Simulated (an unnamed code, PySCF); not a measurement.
**One recipe, two programs**

Each step was found twice, by two independent programs: unnamed code (Cholesky-factored integrals) and PySCF 2.14 (density fitting with its default auxiliary sets, JK sets also for MP2 and CCSD(T)), each with its own PBE0-D4/def2-TZVP structures. Gas-phase electronic energies, without zero-point energy, by CCSD(T) at an estimated basis limit (MP2 extrapolated from triple and quadruple zeta, plus CCSD(T) − MP2 in triple zeta); def2-TZVPP and QZVPP, frozen cores, core potentials past krypton, on PBE0-D4/def2-TZVP structures. Extrapolation: Hartree–Fock as exp(−7.88 √X), correlation as X^−2.97. Barriers and step energies count from each program's own start structure, in eV.

| step | barrier, the unnamed code | barrier, PySCF | step energy, the unnamed code | step energy, PySCF |
| --- | --- | --- | --- | --- |
| SnH₄O ([OH][SnH3]) + HF → SnH₃F ([F][SnH3]) + H₂O | 0.483 | 0.478 | -0.213 | -0.209 |
| SiHCl₃ ([Cl][SiH]([Cl])[Cl]) + H₂ → SiH₂Cl₂ ([Cl][SiH2][Cl]) + HCl | 2.489 | 2.664 | 0.722 | 0.734 |
| GaNH₄ ([NH2][GaH2]) → GaNH₂ ([NH][GaH]) + H₂ | 3.328 | 3.323 | 2.524 | 2.528 |
| BH₂OF ([OH][BH][F]) → BOF + H₂ | 2.848 | 2.842 | 1.369 | 1.377 |
| CH₄BFO ([CH3][O][BH][F]) → CH₂BFO ([F][B]1[CH2][O]1) + H₂ | 3.350 | 3.346 | 2.164 | 2.181 |

Problem. Where do the two programs differ most in the barrier, and how do such differences compare with 1 kcal/mol (0.043 eV)?

Solution. For SiHCl₃ ([Cl][SiH]([Cl])[Cl]) + H₂ → SiH₂Cl₂ ([Cl][SiH2][Cl]) + HCl, by 0.175 eV. That is more than 1 kcal/mol, too much for integral approximations; the structures differ: interatomic distances by up to 1.48 Å at the start and 0.52 Å at the saddle.

T1 diagnostic: at most 0.023. The filled d shells of Ga, Sn are correlated in sets not built for that, so values that involve them are less sure.

Labels in which every atom is bracketed show which atoms are joined, not bond orders.

Wall-clock times with 5 to 8 atoms in the input, where recorded: CCSD(T)/def2-TZVPP in the unnamed code (15 runs), 5.5 to 47 s each on 2 to 4 threads. They ran on various AMD EPYC, Arm Neoverse and Intel Xeon processors. The times give a sense of scale. The hosts were shared, and the unnamed code was a development build.
